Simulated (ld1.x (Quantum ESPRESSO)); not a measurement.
# hydrogen (H) RRKJ: all-electron and pseudo phase curves

H, norm-conserving RRKJ (Kleinman–Bylander form), made with ld1.x (Quantum ESPRESSO) 7.5 (PBEsol, non-relativistic). Core none, reference 1s1. Waves: 2p channel at 0.1 Ry: rc 0.85 bohr; 1s (bound): rc 1.00 bohr. Local part: the s channel. Core correction: none.

The phase is arctan(r·u′/u) with u = r·R(r), unwrapped; energies in Ry, scanned from -2 to 5 Ry. A pole is an energy at which the radial function vanishes at the test radius. The pseudo phase is shifted by a multiple of π to meet the all-electron one at the reference energy, and phase errors are pseudo minus all-electron; the curves can meet again beyond the range given. Levels narrower than the energy grid can be missing from the lists of poles.

```csv
channel,radius (bohr),reference energy (Ry),"poles, all-electron","poles, pseudo",unbroken range about the reference energy with phases within 0.05 rad,phase error 1 Ry above the reference energy (rad)
s,1.10,-0.47,4.16,4.22,the whole range,+0.001
p,1.10,0.10,none,none,the whole range,-0.000
```

Phases in the p channel:

```json
{"E (Ry)": "-2.00", "all-electron": "1.124", "pseudo": "1.124"}
{"E (Ry)": "-1.52", "all-electron": "1.101", "pseudo": "1.101"}
{"E (Ry)": "-1.04", "all-electron": "1.074", "pseudo": "1.074"}
{"E (Ry)": "-0.56", "all-electron": "1.044", "pseudo": "1.044"}
{"E (Ry)": "-0.08", "all-electron": "1.009", "pseudo": "1.009"}
{"E (Ry)": "0.40", "all-electron": "0.967", "pseudo": "0.967"}
{"E (Ry)": "0.88", "all-electron": "0.918", "pseudo": "0.918"}
{"E (Ry)": "1.36", "all-electron": "0.858", "pseudo": "0.858"}
{"E (Ry)": "1.84", "all-electron": "0.785", "pseudo": "0.784"}
{"E (Ry)": "2.32", "all-electron": "0.695", "pseudo": "0.694"}
{"E (Ry)": "2.80", "all-electron": "0.582", "pseudo": "0.580"}
{"E (Ry)": "3.28", "all-electron": "0.441", "pseudo": "0.437"}
{"E (Ry)": "3.76", "all-electron": "0.268", "pseudo": "0.262"}
{"E (Ry)": "4.24", "all-electron": "0.063", "pseudo": "0.053"}
{"E (Ry)": "4.72", "all-electron": "-0.162", "pseudo": "-0.176"}
```

Run time: the calculation behind this needed 0.3 s on one thread (processor not recorded).
